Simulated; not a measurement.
Consider the formal hydrolysis of the In–N bond: `C[N](C)[In]([NH2])[NH2]` + H₂O → `C[N](C)[In]([NH2])[OH]` + NH₃.

Isolated molecules relaxed with PBE0-D4/def2-TZVP; ΔE leaves out vibrations. CCSD(T)/CBS adds triple-zeta CCSD(T) − MP2 to the extrapolated MP2 energy (def2 sets, frozen cores). This one scheme is used for every species. Functionals use def2-TZVPP. B3LYP here is the variant with VWN-RPA as its local correlation; programs differ in this. Elements past krypton have def2 core potentials. For In outer-core shells are correlated without core-valence functions, which leaves a few kJ/mol of doubt a bond. Each species was taken in one conformer, which may not be the lowest.

```csv
level,ΔE (kJ/mol)
BLYP-D4,-28.7
B3LYP,-28.5
```

(1) What does CCSD(T)/CBS give? (Estimate.)

(2) What do rigid-rotor, harmonic-oscillator terms from PBE0-D4/def2-TZVP frequencies (298.15 K, 1 bar) make of the CCSD(T)/CBS value? (Best estimate.)

Largest T1 diagnostic among the species: 0.015.

Answers

(1) The calculation gave: -20.5 kJ/mol. The listed levels differ from it by -8.2, -8.0 kJ/mol.

(2) The program gave: ΔZPE = +3.0 kJ/mol, ΔH = -18.3 kJ/mol, ΔS = 4 J/(mol·K), ΔG = -19.6 kJ/mol.

From BLYP to BHLYP (50 % exact exchange), in def2-TZVPP and without D4, ΔE moves by +6.4 kJ/mol. Leaving LDA and LC-ωPBE aside and taking each functional with its dispersion term where it has one, the values, not all of them listed here, spread over 10.4 kJ/mol, from B97M-V to PBE-QIDH. LDA lies +6.9 kJ/mol from PBE without D4. In def2-TZVPP, CCSD(T) changes the Hartree–Fock value by +5.3 kJ/mol (the triples alone add −0.2 kJ/mol) and MP2 changes it by +6.4 kJ/mol.

CCSD(T)/CBS has its own doubt, a few kJ/mol and more with outer-core shells, so smaller differences from it don't rank the levels.

Wall-clock times of runs on species here (3 to 16 atoms): BLYP-D4/def2-TZVPP single point (4 runs), 0.2 to 6 s each on 2 threads, plus one NVIDIA H100 GPU for 2 of the runs; PBE0-D4/def2-TZVP vibrational analysis (4 runs), 0.8 s to 2.5 min each on 2 threads, plus one NVIDIA H100 GPU for 2 of the runs. The processor was AMD EPYC 7R13 (where recorded). Some hosts and some GPUs were shared, and the program was a development build.
